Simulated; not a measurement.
Isolated molecules relaxed with PBE0-D4/def2-TZVP; ΔE leaves out vibrations. CCSD(T)/CBS adds triple-zeta CCSD(T) − MP2 to the extrapolated MP2 energy (def2 sets, frozen cores). This one scheme is used for every species. DFT in def2-TZVPP. B3LYP here is the variant with VWN-RPA as its local correlation; programs differ in this. HSE06 is defined as in plane-wave codes. Each species was taken in one conformer, which may not be the lowest. Close contacts that the SMILES don't draw, and that count in the energies: S···B 2.12 Å in `CB[SiH](C)S`.

Reaction (hydrogenolysis of a B–C bond): `CB[SiH](C)S` + H₂ → `B[SiH](C)S` + CH₄

```csv
level,ΔE (kcal/mol),difference from CCSD(T)/CBS
LDA (SPW92),8.0,12.0
PBE-D4,2.9,6.9
revPBE-D4,3.3,7.3
BLYP-D4,-2.4,1.6
r2SCAN-D4,-0.5,3.5
PBE0-D4,-0.4,3.6
B3LYP-D4,-4.8,-0.8
r2SCANh-D4,-1.2,2.8
r2SCAN0-D4,-2.3,1.7
HSE06-D4,-0.4,3.6
BHLYP-D4,-9.2,-5.2
CAM-B3LYP-D4,-6.5,-2.5
ωB97X-V,-5.4,-1.4
ωB97M-V,-3.1,0.9
B2PLYP,-6.1,-2.1
PBE-QIDH,-2.7,1.3
PBE,0.9,4.9
revPBE,-1.9,2.1
BLYP,-6.5,-2.5
PBE0,-2.2,1.8
B3LYP,-8.0,-4.0
r2SCANh,-1.8,2.2
r2SCAN0,-2.9,1.1
HSE06,-2.0,2.0
BHLYP,-11.7,-7.7
CAM-B3LYP,-8.2,-4.2
LC-ωPBE,-4.6,-0.6
RPA@PBE/def2-TZVPP,-4.4,-0.4
HF/def2-SVP,-21.1,-17.1
CCSD/def2-SVP,-6.1,-2.1
CCSD(T)/def2-SVP,-3.4,0.6
HF/def2-TZVPP,-22.7,-18.7
MP2/def2-TZVPP,-1.1,2.9
SCS-MP2/def2-TZVPP,-5.4,-1.4
CCSD/def2-TZVPP,-7.5,-3.5
CCSD(T)/def2-TZVPP,-4.2,-0.2
HF/def2-QZVPP,-22.8,-18.8
HF/CBS(def2),-22.9,-18.9
MP2/CBS(def2),-0.9,3.1
CCSD/CBS(def2),-7.4,-3.4
CCSD(T)/CBS,-4.0,0
```

Largest T1 diagnostic among the species: 0.011.

The D4 term adds +3.2 kcal/mol with B3LYP and +1.7 kcal/mol with PBE0; it sums over pairs of atoms, weighted by their polarisabilities, and B3LYP, whose exchange is more repulsive, gets the larger term. From r2SCAN to r2SCAN0 (25 % exact exchange), in def2-TZVPP and without D4, ΔE moves by −1.9 kcal/mol.

CCSD(T)/CBS has its own doubt, a few kJ/mol and more with outer-core shells, so smaller differences from it don't rank the levels.

Wall-clock times of runs on species here (2 to 14 atoms): revPBE-D4/def2-TZVPP single point (4 runs), 0.1 to 5.5 s each; PBE0-D4/def2-TZVPP single point (4 runs), 0.05 to 8.5 s each; B3LYP-D4/def2-TZVPP single point (4 runs), 0.1 to 13 s each; r2SCANh-D4/def2-TZVPP single point (4 runs), 0.2 to 14 s each; wB97M-V/def2-TZVPP single point (4 runs), 0.15 to 31 s each; CCSD(T)/def2-TZVPP single point (4 runs), 0.1 s to 16 min each. They ran on 2 to 4 threads of Arm Neoverse N1 or Arm Neoverse V2 (where recorded). Some hosts were shared with other jobs. The program was a development build.
